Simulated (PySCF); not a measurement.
CaCl2, charge -1, doublet, at a GFN2-xTB geometry (such geometries of metal compounds can be far from the true shape) (a state made from the parent by changing its charge; the spin is typed, not shown lowest); HF/pcseg-1 (PySCF).

A correct input:

PySCF was given this input:
```python
from pyscf import gto, scf

mol = gto.M(
    atom='''
Ca    0.21041032   -0.79122363    0.00034680
Cl    1.53102219    0.90477583   -1.61871510
Cl   -1.77856375    0.02607551    1.61830710
''',
    basis='pcseg-1',
    charge=-1,
    spin=1,
    verbose=4,
)

mf = scf.UHF(mol)
mf.kernel()
```

It converges to -1595.82004 Eh.

Edit:
```diff
     basis='pcseg-1',
-    charge=-1,
     spin=1,
```

Question: What happens when this is run?

Answer: The charge was left out. The program stops before any SCF cycle: `RuntimeError: Electron number 54 and spin 1 are not consistent`.

Edit:
```diff
 ''',
-    basis='pcseg-1',
+    basis='pseg-1',
     charge=-1,
```

Question: What happens when this is run?

Answer: The basis name is misspelt as pseg-1. The program stops before any SCF cycle: `pyscf.lib.exceptions.BasisNotFoundError: pseg-1`.

Edit:
```diff
 mf = scf.UHF(mol)
-mf.kernel()
+mf.kernel
+print('E =', mf.e_tot)
```

Question: Predict the outcome of the edited job.

Answer: mf.kernel was named but not called. No SCF is run; the script ends without an error and prints an energy of 0.

Edit:
```diff
-Cl    1.53102219    0.90477583   -1.61871510
+CI    1.53102219    0.90477583   -1.61871510
```

Question: What does the program do after this edit?

Answer: The element symbol of atom 2 was typed as CI. The program stops before any SCF cycle: `RuntimeError: Unsupported atom symbol CI`.

Edit:
```diff
-Cl    1.53102219    0.90477583   -1.61871510
+Cl    1.53102219    0.90477583
```

Question: What happens when this is run?

Answer: The z coordinate of atom 2 was lost. The program stops before any SCF cycle: `ValueError: Coordinates error in Cl    1.53102219    0.90477583`.
